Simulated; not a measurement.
The mercury ion Hg4+, configuration [Xe] 4f14 5d6 6s2 (not the ground configuration).

Method: Dirac Kohn-Sham, LDA (Slater exchange, Perdew-Wang correlation), spin-unpolarised, spherical densities, finite nucleus; open shells fill j = l - 1/2 first; Fermi nuclear charge, rms radius 5.4648 fm; computed with a radial shooting solver on a logarithmic mesh with Libxc functionals.

Energy parts (hartree):
part                       energy
total                 -19641.5122
kinetic                22638.5217
electron-nucleus      -49383.5219
Hartree                 7463.9978
exchange-correlation    -360.5099

Orbitals (lengths in bohr, moments of r in powers of bohr):
\begin{tabular}{lrrrr}
orbital & occ. & eigenvalue (hartree) & <r^4> & <r^2> \\ \hline
1s1/2 & 2 & -3049.848 & 4.007e-07 & 0.0003815 \\
2s1/2 & 2 & -542.0352 & 0.00005803 & 0.005747 \\
2p1/2 & 2 & -520.4874 & 0.00003434 & 0.004056 \\
2p3/2 & 4 & -448.9932 & 0.00005389 & 0.005242 \\
3s1/2 & 2 & -130.2969 & 0.002107 & 0.03731 \\
3p1/2 & 2 & -120.5257 & 0.001830 & 0.03395 \\
3p3/2 & 4 & -104.6921 & 0.002551 & 0.04035 \\
3d3/2 & 4 & -88.38537 & 0.001684 & 0.03087 \\
3d5/2 & 6 & -84.98918 & 0.001860 & 0.03261 \\
4s1/2 & 2 & -30.34552 & 0.04698 & 0.1803 \\
4p1/2 & 2 & -26.14892 & 0.04987 & 0.1834 \\
4p3/2 & 4 & -22.31515 & 0.06887 & 0.2158 \\
4d3/2 & 4 & -15.42382 & 0.08123 & 0.2265 \\
4d5/2 & 6 & -14.70864 & 0.08951 & 0.2378 \\
4f5/2 & 6 & -5.82592 & 0.1513 & 0.2753 \\
4f7/2 & 8 & -5.67118 & 0.1599 & 0.2830 \\
5s1/2 & 2 & -6.50199 & 1.144 & 0.8929 \\
5p1/2 & 2 & -5.08970 & 1.548 & 1.026 \\
5p3/2 & 4 & -4.38012 & 2.196 & 1.221 \\
5d3/2 & 4 & -2.39622 & 5.562 & 1.872 \\
5d5/2 & 2 & -2.30739 & 6.200 & 1.978 \\
6s1/2 & 2 & -1.81913 & 30.40 & 4.650 \\
\end{tabular}

The highest occupied level is 6s1/2 at -49.501 eV. The density falls to 0.001 e/bohr^3 at r = 3.45 bohr. The electron density at the nucleus is 2.315e+06 e/bohr^3. Summed over all electrons, <r^2> = 37.97 bohr^2, which gives a Langevin (diamagnetic) susceptibility term of -30.1 x 10^-6 cm^3/mol.

Time and hardware: the run behind this took 0.17 s of wall time on one thread (processor not recorded).
